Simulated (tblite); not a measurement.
A geometry optimisation, step by step.

C2H4BrOSi (doublet state).
Numbering: `[SiH2:1][O:2]/[CH:3]=[CH:4]\[Br:5]` (hydrogens: H6, H7 on Si1; H8 on C3; H9 on C4)
Bond orders are those of one Lewis drawing.

Computed with GFN2-xTB (tblite), gas phase: L-BFGS steps from a force-field or distance-geometry start until the largest atomic force falls under 0.01 eV/Å. 14 of its 86 geometries are shown.

Step 0: E = -439.2802 eV, largest atomic force 1.943 eV/Å
```
atom  x, y, z in Å  |  force x, y, z in eV/Å
Si1     1.883    0.068   -0.095   -0.894   0.446  -0.385
O2      0.305    0.351   -0.762    0.451  -1.477   1.179
C3     -0.703   -0.496   -0.337    0.558   0.778  -0.479
C4     -1.695   -0.111    0.455    0.259  -0.108  -0.147
Br5    -1.722    1.672    1.108   -0.224  -0.369   0.040
H6      2.775   -0.306   -1.167   -0.075  -0.065  -0.208
H7      2.321    1.187    0.728   -0.285  -0.047  -0.077
H8     -0.701   -1.525   -0.698    0.240   0.259  -0.055
H9     -2.451   -0.833    0.742   -0.029   0.582   0.132
```

Step 7: E = -439.5107 eV, largest atomic force 0.288 eV/Å
```
atom  x, y, z in Å  |  force x, y, z in eV/Å
Si1     1.952    0.080   -0.096   -0.123  -0.036   0.039
O2      0.397    0.211   -0.645    0.040  -0.063   0.104
C3     -0.686   -0.514   -0.346    0.220  -0.043   0.130
C4     -1.675   -0.097    0.435   -0.041  -0.136  -0.050
Br5    -1.773    1.640    1.155    0.160   0.115   0.034
H6      2.734   -0.312   -1.245    0.074   0.070  -0.106
H7      2.228    1.238    0.723    0.005   0.092  -0.060
H8     -0.667   -1.528   -0.750   -0.231   0.117   0.126
H9     -2.498   -0.713    0.744   -0.104  -0.115  -0.216
```

Step 13: E = -439.5686 eV, largest atomic force 0.267 eV/Å
```
atom  x, y, z in Å  |  force x, y, z in eV/Å
Si1     2.031    0.076   -0.082   -0.051   0.054   0.011
O2      0.457    0.110   -0.532   -0.107  -0.103   0.096
C3     -0.659   -0.550   -0.268   -0.170  -0.013  -0.164
C4     -1.692   -0.096    0.432   -0.035   0.031   0.024
Br5    -1.707    1.631    1.189    0.009   0.006   0.095
H6      2.730   -0.253   -1.310    0.085   0.085   0.025
H7      2.183    1.305    0.667    0.181   0.050  -0.035
H8     -0.756   -1.526   -0.727    0.088  -0.250  -0.029
H9     -2.572   -0.692    0.605   -0.001   0.140  -0.024
```

Step 20: E = -439.6151 eV, largest atomic force 0.217 eV/Å
```
atom  x, y, z in Å  |  force x, y, z in eV/Å
Si1     2.063    0.108   -0.076    0.162   0.082   0.037
O2      0.484   -0.046   -0.388    0.022  -0.008  -0.122
C3     -0.688   -0.625   -0.243   -0.112   0.015   0.113
C4     -1.724   -0.093    0.409   -0.006   0.080   0.013
Br5    -1.631    1.600    1.265    0.019  -0.197  -0.089
H6      2.754   -0.141   -1.333   -0.059  -0.001   0.070
H7      2.239    1.390    0.581    0.010  -0.021  -0.029
H8     -0.808   -1.600   -0.711    0.004   0.002  -0.045
H9     -2.675   -0.586    0.471   -0.041   0.049   0.052
```

Step 26: E = -439.6208 eV, largest atomic force 0.090 eV/Å
```
atom  x, y, z in Å  |  force x, y, z in eV/Å
Si1     2.063    0.120   -0.066   -0.009   0.023   0.011
O2      0.488   -0.066   -0.403   -0.009   0.005  -0.035
C3     -0.694   -0.628   -0.245    0.028  -0.084   0.015
C4     -1.728   -0.094    0.407    0.040  -0.004  -0.030
Br5    -1.616    1.582    1.264    0.028   0.057   0.035
H6      2.747   -0.139   -1.321   -0.018  -0.007   0.033
H7      2.252    1.406    0.577   -0.025   0.013  -0.002
H8     -0.812   -1.603   -0.716   -0.045   0.010  -0.030
H9     -2.687   -0.573    0.478    0.011  -0.011   0.003
```

Step 33: E = -439.6421 eV, largest atomic force 0.301 eV/Å
```
atom  x, y, z in Å  |  force x, y, z in eV/Å
Si1     2.013    0.215    0.004   -0.220  -0.135  -0.037
O2      0.530   -0.247   -0.481   -0.009  -0.186   0.005
C3     -0.697   -0.691   -0.281    0.046   0.150  -0.059
C4     -1.670   -0.084    0.406   -0.082  -0.113  -0.019
Br5    -1.457    1.569    1.308    0.065  -0.157  -0.065
H6      2.685   -0.145   -1.222    0.236   0.062  -0.054
H7      2.191    1.542    0.561   -0.165   0.016  -0.008
H8     -0.932   -1.628   -0.800    0.095   0.228   0.172
H9     -2.650   -0.525    0.480    0.035   0.137   0.065
```

Step 39: E = -439.6988 eV, largest atomic force 0.286 eV/Å
```
atom  x, y, z in Å  |  force x, y, z in eV/Å
Si1     1.960    0.273    0.004    0.075  -0.109  -0.015
O2      0.631   -0.593   -0.363   -0.090   0.270  -0.027
C3     -0.674   -0.753   -0.269   -0.127  -0.021   0.002
C4     -1.604   -0.054    0.389    0.168   0.067   0.022
Br5    -1.275    1.515    1.390    0.105  -0.032   0.000
H6      2.712   -0.063   -1.194    0.019   0.089   0.113
H7      1.937    1.651    0.470   -0.197  -0.150  -0.082
H8     -1.043   -1.603   -0.833    0.091  -0.185  -0.017
H9     -2.631   -0.366    0.380   -0.046   0.070   0.004
```

Step 46: E = -439.7563 eV, largest atomic force 0.137 eV/Å
```
atom  x, y, z in Å  |  force x, y, z in eV/Å
Si1     1.912    0.246    0.035   -0.028  -0.039  -0.064
O2      0.599   -0.566   -0.505    0.055   0.105   0.069
C3     -0.690   -0.762   -0.314    0.076  -0.057  -0.077
C4     -1.562   -0.045    0.399    0.016  -0.049  -0.057
Br5    -1.133    1.502    1.391    0.023   0.001   0.004
H6      2.789   -0.031   -1.086   -0.003  -0.018   0.045
H7      1.750    1.625    0.447   -0.014   0.010  -0.007
H8     -1.054   -1.645   -0.837   -0.061   0.058   0.042
H9     -2.598   -0.318    0.445   -0.064  -0.011   0.046
```

Step 52: E = -439.7592 eV, largest atomic force 0.052 eV/Å
```
atom  x, y, z in Å  |  force x, y, z in eV/Å
Si1     1.908    0.248    0.035   -0.018  -0.032  -0.003
O2      0.590   -0.532   -0.530    0.011  -0.015  -0.010
C3     -0.693   -0.756   -0.330    0.006   0.001   0.003
C4     -1.564   -0.051    0.396   -0.022   0.016   0.036
Br5    -1.123    1.499    1.380   -0.005  -0.011   0.000
H6      2.801   -0.050   -1.065    0.021  -0.009   0.005
H7      1.749    1.623    0.453    0.011   0.050  -0.010
H8     -1.060   -1.641   -0.843    0.002   0.011  -0.018
H9     -2.596   -0.335    0.478   -0.006  -0.011  -0.004
```

Step 59: E = -439.7606 eV, largest atomic force 0.080 eV/Å
```
atom  x, y, z in Å  |  force x, y, z in eV/Å
Si1     1.895    0.251    0.037    0.041   0.059   0.035
O2      0.580   -0.515   -0.552    0.007  -0.007  -0.003
C3     -0.700   -0.750   -0.338    0.019   0.013  -0.024
C4     -1.565   -0.059    0.408   -0.026  -0.002  -0.010
Br5    -1.116    1.493    1.384   -0.013  -0.016   0.024
H6      2.821   -0.072   -1.029   -0.005  -0.018   0.000
H7      1.758    1.639    0.431   -0.005  -0.027  -0.033
H8     -1.064   -1.628   -0.865   -0.027  -0.013   0.005
H9     -2.594   -0.352    0.500    0.009   0.011   0.005
```

Step 65: E = -439.7648 eV, largest atomic force 0.137 eV/Å
```
atom  x, y, z in Å  |  force x, y, z in eV/Å
Si1     1.881    0.278    0.055   -0.084  -0.042  -0.060
O2      0.594   -0.552   -0.539   -0.039   0.091   0.038
C3     -0.699   -0.746   -0.352   -0.052   0.039   0.053
C4     -1.553   -0.071    0.424    0.103   0.018  -0.089
Br5    -1.085    1.433    1.465    0.025  -0.024   0.051
H6      2.869   -0.121   -0.931   -0.053  -0.035   0.030
H7      1.701    1.700    0.277   -0.013  -0.018  -0.019
H8     -1.102   -1.581   -0.923    0.099  -0.002   0.036
H9     -2.592   -0.335    0.499    0.014  -0.027  -0.041
```

Step 72: E = -439.7831 eV, largest atomic force 0.156 eV/Å
```
atom  x, y, z in Å  |  force x, y, z in eV/Å
Si1     1.822    0.339    0.078    0.015   0.072  -0.105
O2      0.592   -0.543   -0.576   -0.028   0.068   0.059
C3     -0.704   -0.713   -0.389    0.038  -0.014   0.035
C4     -1.531   -0.070    0.434   -0.021   0.007   0.065
Br5    -1.007    1.293    1.641    0.044  -0.083  -0.082
H6      2.922   -0.242   -0.681   -0.134   0.025   0.076
H7      1.621    1.779   -0.034    0.003  -0.129   0.003
H8     -1.129   -1.506   -1.001    0.055   0.013  -0.028
H9     -2.572   -0.331    0.504    0.028   0.042  -0.022
```

Step 78: E = -439.7917 eV, largest atomic force 0.080 eV/Å
```
atom  x, y, z in Å  |  force x, y, z in eV/Å
Si1     1.791    0.386    0.070   -0.049   0.024   0.059
O2      0.593   -0.547   -0.574   -0.007   0.014   0.038
C3     -0.704   -0.710   -0.397    0.002  -0.012  -0.012
C4     -1.519   -0.079    0.447   -0.021   0.000  -0.002
Br5    -0.942    1.205    1.708    0.030  -0.002  -0.027
H6      2.919   -0.281   -0.546   -0.002   0.000  -0.032
H7      1.578    1.801   -0.184    0.003  -0.039  -0.018
H8     -1.134   -1.472   -1.042    0.026   0.016  -0.024
H9     -2.570   -0.296    0.493    0.017  -0.001   0.018
```

Step 85: E = -439.7937 eV, largest atomic force 0.008 eV/Å
```
atom  x, y, z in Å  |  force x, y, z in eV/Å
Si1     1.782    0.392    0.087    0.003   0.004   0.000
O2      0.597   -0.560   -0.552   -0.001  -0.001  -0.001
C3     -0.703   -0.713   -0.396   -0.004  -0.005   0.002
C4     -1.517   -0.079    0.445    0.000  -0.004  -0.005
Br5    -0.916    1.192    1.709   -0.002   0.002   0.001
H6      2.909   -0.274   -0.540    0.000   0.005   0.002
H7      1.560    1.797   -0.212    0.001  -0.008  -0.002
H8     -1.127   -1.465   -1.057   -0.002   0.008   0.001
H9     -2.570   -0.283    0.493    0.005   0.000   0.002
```

Task: Summarise the path.

Result: The energy falls by 11.84 kcal/mol from step 0 to step 85; nine tenths of that is first reached at step 43. It rises by more than 0.2 meV at steps 36 and 75. The largest force goes from 1.943 to 0.008 eV/Å. Among the bonds Si1–O2 changes most, from 1.737 to 1.649 Å; the atoms move by 0.771 Å rms after alignment.

Task: Follow the three bonds and two angles with the largest change from start to end.

Result: 
```json
{"step": "0", "E above end (kcal/mol)": "11.84", "largest force (eV/Å)": "1.943", "Si1–O2 (Å)": "1.737", "O2–C3 (Å)": "1.384", "C4–H9 (Å)": "1.084", "Si1–O2–C3 (°)": "116.4", "O2–Si1–H6 (°)": "108.6"}
{"step": "4", "E above end (kcal/mol)": "7.75", "largest force (eV/Å)": "0.423", "Si1–O2 (Å)": "1.651", "O2–C3 (Å)": "1.337", "C4–H9 (Å)": "1.070", "Si1–O2–C3 (°)": "125.6", "O2–Si1–H6 (°)": "109.2"}
{"step": "7", "E above end (kcal/mol)": "6.53", "largest force (eV/Å)": "0.288", "Si1–O2 (Å)": "1.655", "O2–C3 (Å)": "1.337", "C4–H9 (Å)": "1.073", "Si1–O2–C3 (°)": "130.2", "O2–Si1–H6 (°)": "105.5"}
{"step": "11", "E above end (kcal/mol)": "5.73", "largest force (eV/Å)": "0.367", "Si1–O2 (Å)": "1.642", "O2–C3 (Å)": "1.327", "C4–H9 (Å)": "1.078", "Si1–O2–C3 (°)": "132.4", "O2–Si1–H6 (°)": "104.3"}
{"step": "15", "E above end (kcal/mol)": "4.88", "largest force (eV/Å)": "0.253", "Si1–O2 (Å)": "1.635", "O2–C3 (Å)": "1.321", "C4–H9 (Å)": "1.073", "Si1–O2–C3 (°)": "144.0", "O2–Si1–H6 (°)": "103.6"}
{"step": "18", "E above end (kcal/mol)": "4.34", "largest force (eV/Å)": "0.234", "Si1–O2 (Å)": "1.620", "O2–C3 (Å)": "1.315", "C4–H9 (Å)": "1.073", "Si1–O2–C3 (°)": "153.0", "O2–Si1–H6 (°)": "105.7"}
{"step": "22", "E above end (kcal/mol)": "4.03", "largest force (eV/Å)": "0.067", "Si1–O2 (Å)": "1.621", "O2–C3 (Å)": "1.319", "C4–H9 (Å)": "1.073", "Si1–O2–C3 (°)": "151.9", "O2–Si1–H6 (°)": "105.8"}
{"step": "26", "E above end (kcal/mol)": "3.99", "largest force (eV/Å)": "0.090", "Si1–O2 (Å)": "1.621", "O2–C3 (Å)": "1.318", "C4–H9 (Å)": "1.074", "Si1–O2–C3 (°)": "153.5", "O2–Si1–H6 (°)": "104.9"}
{"step": "30", "E above end (kcal/mol)": "3.87", "largest force (eV/Å)": "0.162", "Si1–O2 (Å)": "1.626", "O2–C3 (Å)": "1.320", "C4–H9 (Å)": "1.078", "Si1–O2–C3 (°)": "152.2", "O2–Si1–H6 (°)": "100.8"}
{"step": "33", "E above end (kcal/mol)": "3.50", "largest force (eV/Å)": "0.301", "Si1–O2 (Å)": "1.627", "O2–C3 (Å)": "1.320", "C4–H9 (Å)": "1.077", "Si1–O2–C3 (°)": "153.9", "O2–Si1–H6 (°)": "95.8"}
{"step": "37", "E above end (kcal/mol)": "2.57", "largest force (eV/Å)": "0.217", "Si1–O2 (Å)": "1.619", "O2–C3 (Å)": "1.314", "C4–H9 (Å)": "1.070", "Si1–O2–C3 (°)": "155.9", "O2–Si1–H6 (°)": "96.9"}
{"step": "41", "E above end (kcal/mol)": "1.55", "largest force (eV/Å)": "0.321", "Si1–O2 (Å)": "1.615", "O2–C3 (Å)": "1.312", "C4–H9 (Å)": "1.075", "Si1–O2–C3 (°)": "147.3", "O2–Si1–H6 (°)": "96.5"}
{"step": "44", "E above end (kcal/mol)": "0.99", "largest force (eV/Å)": "0.173", "Si1–O2 (Å)": "1.631", "O2–C3 (Å)": "1.319", "C4–H9 (Å)": "1.078", "Si1–O2–C3 (°)": "145.0", "O2–Si1–H6 (°)": "98.1"}
{"step": "48", "E above end (kcal/mol)": "0.82", "largest force (eV/Å)": "0.048", "Si1–O2 (Å)": "1.632", "O2–C3 (Å)": "1.318", "C4–H9 (Å)": "1.074", "Si1–O2–C3 (°)": "143.8", "O2–Si1–H6 (°)": "97.5"}
{"step": "52", "E above end (kcal/mol)": "0.80", "largest force (eV/Å)": "0.052", "Si1–O2 (Å)": "1.632", "O2–C3 (Å)": "1.318", "C4–H9 (Å)": "1.074", "Si1–O2–C3 (°)": "144.5", "O2–Si1–H6 (°)": "97.9"}
{"step": "55", "E above end (kcal/mol)": "0.78", "largest force (eV/Å)": "0.034", "Si1–O2 (Å)": "1.633", "O2–C3 (Å)": "1.318", "C4–H9 (Å)": "1.074", "Si1–O2–C3 (°)": "144.3", "O2–Si1–H6 (°)": "98.0"}
{"step": "59", "E above end (kcal/mol)": "0.76", "largest force (eV/Å)": "0.080", "Si1–O2 (Å)": "1.632", "O2–C3 (Å)": "1.318", "C4–H9 (Å)": "1.075", "Si1–O2–C3 (°)": "143.8", "O2–Si1–H6 (°)": "98.3"}
{"step": "63", "E above end (kcal/mol)": "0.72", "largest force (eV/Å)": "0.081", "Si1–O2 (Å)": "1.636", "O2–C3 (Å)": "1.319", "C4–H9 (Å)": "1.074", "Si1–O2–C3 (°)": "143.3", "O2–Si1–H6 (°)": "98.6"}
{"step": "67", "E above end (kcal/mol)": "0.53", "largest force (eV/Å)": "0.208", "Si1–O2 (Å)": "1.649", "O2–C3 (Å)": "1.321", "C4–H9 (Å)": "1.074", "Si1–O2–C3 (°)": "140.5", "O2–Si1–H6 (°)": "98.0"}
{"step": "70", "E above end (kcal/mol)": "0.35", "largest force (eV/Å)": "0.140", "Si1–O2 (Å)": "1.642", "O2–C3 (Å)": "1.319", "C4–H9 (Å)": "1.075", "Si1–O2–C3 (°)": "139.5", "O2–Si1–H6 (°)": "98.5"}
{"step": "74", "E above end (kcal/mol)": "0.09", "largest force (eV/Å)": "0.122", "Si1–O2 (Å)": "1.650", "O2–C3 (Å)": "1.320", "C4–H9 (Å)": "1.075", "Si1–O2–C3 (°)": "136.9", "O2–Si1–H6 (°)": "98.3"}
{"step": "78", "E above end (kcal/mol)": "0.05", "largest force (eV/Å)": "0.080", "Si1–O2 (Å)": "1.649", "O2–C3 (Å)": "1.319", "C4–H9 (Å)": "1.075", "Si1–O2–C3 (°)": "137.0", "O2–Si1–H6 (°)": "98.0"}
{"step": "81", "E above end (kcal/mol)": "0.00", "largest force (eV/Å)": "0.026", "Si1–O2 (Å)": "1.649", "O2–C3 (Å)": "1.318", "C4–H9 (Å)": "1.073", "Si1–O2–C3 (°)": "136.9", "O2–Si1–H6 (°)": "97.2"}
{"step": "85", "E above end (kcal/mol)": "0.00", "largest force (eV/Å)": "0.008", "Si1–O2 (Å)": "1.649", "O2–C3 (Å)": "1.318", "C4–H9 (Å)": "1.074", "Si1–O2–C3 (°)": "136.9", "O2–Si1–H6 (°)": "97.2"}
```

The cost below is that of the whole relaxation. On one thread of an AMD EPYC, no GPU (shared host), this took 1.3 s of wall time.
